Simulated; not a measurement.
Results of a calculation; reference values are marked as such.
All-electron atom: Md IV in [Rn] 5f12 (the NIST ground configuration).

Level of theory: scalar-relativistic Kohn-Sham, exchange-only PBE, spin-polarised, spherical densities, finite nucleus; open shells are filled with parallel spins first (spin-orbit coupling, left out, can overturn this in heavy ions); Fermi nuclear charge, rms radius 5.89 fm (estimated from 0.836 A^(1/3) + 0.57 fm) (a radial shooting solver on a logarithmic mesh with Libxc functionals).

Energy parts (hartree):
| part | energy |
|---|---|
| total | -35600.2981 |
| kinetic | 43747.8507 |
| electron-nucleus | -91762.0508 |
| Hartree | 12967.3648 |
| exchange | -553.4628 |

Orbitals (lengths in bohr, moments of r in powers of bohr; <r^-3> diverges for s and p1/2; r(max) is where P^2 peaks):
orbital  occ.  eigenvalue (hartree)  <r^-3>    r(max)       <r^4>
1s down     1             -5374.275       -  0.006776   1.171e-07
1s up       1             -5374.275       -  0.006776   1.171e-07
2s up       1             -1043.689       -   0.04154  0.00001525
2s down     1             -1043.689       -   0.04154  0.00001525
2p up       3             -835.2341   71460   0.03660  0.00001547
2p down     3             -835.2336   71460   0.03660  0.00001546
3s up       1             -271.8919       -    0.1184   0.0005362
3s down     1             -271.8803       -    0.1184   0.0005362
3p up       3             -215.2275   17990    0.1237   0.0006937
3p down     3             -215.2151   17990    0.1237   0.0006936
3d up       5             -172.9707    1817    0.1016   0.0005439
3d down     5             -172.9608    1817    0.1016   0.0005439
4s up       1             -73.61118       -    0.2626     0.01035
4s down     1             -73.60378       -    0.2626     0.01035
4p up       3             -55.17450    4968    0.2855     0.01517
4p down     3             -55.16838    4967    0.2855     0.01517
4d up       5             -39.07319   465.6    0.2879     0.01860
4d down     5             -39.06624   465.5    0.2879     0.01859
4f up       7             -22.89533   107.7    0.2457     0.01867
4f down     7             -22.88417   107.7    0.2458     0.01865
5s up       1             -17.79918       -    0.5332      0.1665
5s down     1             -17.76371       -    0.5330      0.1660
5p up       3             -11.86811    1294    0.5982      0.2849
5p down     3             -11.82315    1297    0.5979      0.2842
5d up       5              -6.32648   102.3    0.6658      0.5429
5d down     5              -6.27512   102.5    0.6653      0.5425
6s up       1              -3.33754       -     1.112       3.889
6s down     1              -3.29412       -     1.114       3.947
6p up       3              -1.94610   201.2     1.353       10.30
6p down     3              -1.91621   197.5     1.358       10.57
5f up       7              -1.28775   12.96    0.7994       3.378
5f down     5              -1.23862   12.86    0.7992       3.570
7s up       0              -0.90361       -     2.678       124.6
7s down     0              -0.89696       -     2.693       127.2
6d up       0              -0.84370   7.567     1.931       61.17
6d down     0              -0.83169   7.281     1.951       63.88
7p up       0              -0.63193   33.11     3.401       314.7
7p down     0              -0.62766   32.81     3.421       321.7

The highest occupied level is 5f down at -33.705 eV. The spin density at the nucleus is -8.11 e/bohr^3 (1s 0.01, 2s -1.72, 3s -12.49, 4s 11.54, 5s -40.44, 6s 35.00). The density falls to 0.001 e/bohr^3 at r = 3.30 bohr. For comparison, the ionisation energy in NIST's Atomic Spectra Database is 40.0 eV (semi-empirical). In exact Kohn-Sham theory the highest level is minus the ionisation energy, but local and semilocal functionals leave it too shallow, through self-interaction and a potential that decays too fast; potentials with the right tail come closer.

Timing: the run behind this took 0.49 s (wall time) on one thread (processor not recorded).
